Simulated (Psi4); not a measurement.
N$_{2}$O, triplet, geometry from GFN2-xTB (a higher spin typed on purpose: for a closed-shell molecule this is an excited state); PBE/def2-SVP run with Psi4 1.11.

Psi4 was given this input:
```
memory 2 GB

molecule mol {
0 3
  N    -1.112080    0.187701   -0.087967
  N    -0.066697   -0.372410    0.096626
  O     1.031429    0.161620   -0.007577
}

set basis def2-svp
set reference uks
set puream false

energy('pbe')
print_variables()
```

The log (banner, timings and long lists left out):

```
   => Loading Basis Set <=

    Name: DEF2-SVP
    Role: ORBITAL
    Keyword: BASIS

         ---------------------------------------------------------
                                   SCF
               by Justin Turney, Rob Parrish, Andy Simmonett
                          and Daniel G. A. Smith
                              UKS Reference
         ---------------------------------------------------------

  ==> Geometry <==

    Molecular point group: cs
    Full point group: Cs

    Geometry (in Angstrom), charge = 0, multiplicity = 3:

       Center              X                  Y                   Z               Mass
    ------------   -----------------  -----------------  -----------------  -----------------
         N            0.204023477245     1.112487926294     0.000000000000    14.003074004430
         N           -0.384703855567     0.066531592473     0.000000000000    14.003074004430
         O            0.158180319743    -1.032196667919     0.000000000000    15.994914619570

  Running in cs symmetry.

  Rotational constants: A =      5.51963  B =      0.48954  C =      0.44966 [cm^-1]
  Rotational constants: A = 165474.23744  B =  14676.12836  C =  13480.52300 [MHz]
  Nuclear repulsion =   59.598080975501105

  Charge       = 0
  Multiplicity = 3
  Electrons    = 22
  Nalpha       = 12
  Nbeta        = 10

  ==> Algorithm <==

  SCF Algorithm Type is DF.
  DIIS enabled.
  MOM disabled.
  Fractional occupation disabled.
  Guess Type is SAD.
  Energy threshold   = 1.00e-06
  Density threshold  = 1.00e-06
  Integral threshold = 1.00e-12

  ==> Primary Basis <==

  Basis Set: DEF2-SVP
    Blend: DEF2-SVP
    Number of shells: 18
    Number of basis functions: 45
    Number of Cartesian functions: 45
    Spherical Harmonics?: false
    Max angular momentum: 2

  ==> DFT Potential <==

   => LibXC <=

    Version 7.1.2
    S. Lehtola, C. Steigemann, M. J. T. Oliveira, and M. A. L. Marques,  SoftwareX 7, 1–5 (2018) (10.1016/j.softx.2017.11.002)

   => Composite Functional: PBE <=

    PBE GGA Exchange-Correlation Functional

    J.P. Perdew et. al., Phys. Rev. Lett., 77(18), 3865-3868, 1996

    Deriv               =              1
    GGA                 =           TRUE
    Meta                =          FALSE

    Exchange Hybrid     =          FALSE
    MP2 Hybrid          =          FALSE

   => Exchange Functionals <=

    1.0000     XC_GGA_X_PBE

   => Correlation Functionals <=

    1.0000     XC_GGA_C_PBE

[...]

   @Spin Contamination Metric:   2.893560169E-03
   @S^2 Expected:                2.000000000E+00
   @S^2 Observed:                2.002893560E+00
   @S   Expected:                1.000000000E+00
   @S   Observed:                1.000000000E+00

    Orbital Energies [Eh]
    ---------------------

    Alpha Occupied:

[...]
    Alpha Virtual:

[...]
    Beta Occupied:

[...]
       2App   -0.281734

    Beta Virtual:

[...]
    Final Occupation by Irrep:
             Ap   App
    DOCC [     8,    2 ]
    SOCC [     2,    0 ]
    NA   [    10,    2 ]
    NB   [     8,    2 ]

  @DF-UKS Final Energy:  -184.23551796215540

   => Energetics <=

    Nuclear Repulsion Energy =             59.5980809755011052
    One-Electron Energy =                -368.5431390779152707
    Two-Electron Energy =                 146.7345182081204484
    DFT Exchange-Correlation Energy =     -22.0249780678616709
    Empirical Dispersion Energy =           0.0000000000000000
    VV10 Nonlocal Energy =                  0.0000000000000000
    Total Energy =                       -184.2355179621553987

  UHF NO Occupations:
  HONO-2 :    8 Ap 1.9995345
  HONO-1 :    9 Ap 1.0000000
  HONO-0 :   10 Ap 1.0000000
  LUNO+0 :   11 Ap 0.0004655
  LUNO+1 :   12 Ap 0.0004034
  LUNO+2 :   13 Ap 0.0002006
  LUNO+3 :    3App 0.0001811

Computation Completed

Properties will be evaluated at   0.000000,   0.000000,   0.000000 [a0]

Properties computed using the SCF density matrix

 Multipole Moments:

 ------------------------------------------------------------------------------------
     Multipole            Electronic (a.u.)      Nuclear  (a.u.)        Total (a.u.)
 ------------------------------------------------------------------------------------

 L = 1.  Multiply by 2.5417464519 to convert [e a0] to [Debye]
 Dipole X            :         -0.1784559            0.0012848           -0.1771710
 Dipole Y            :         -0.1780269           -0.0083842           -0.1864110
 Dipole Z            :          0.0000000            0.0000000            0.0000000
 Magnitude           :                                                    0.2571743

 ------------------------------------------------------------------------------------

  Variable Map:
  ----------------------------------------------------------------------------
[...]
  Array Variable Map:
  ----------------------------------------------------------------------------
[...]
[...]
```
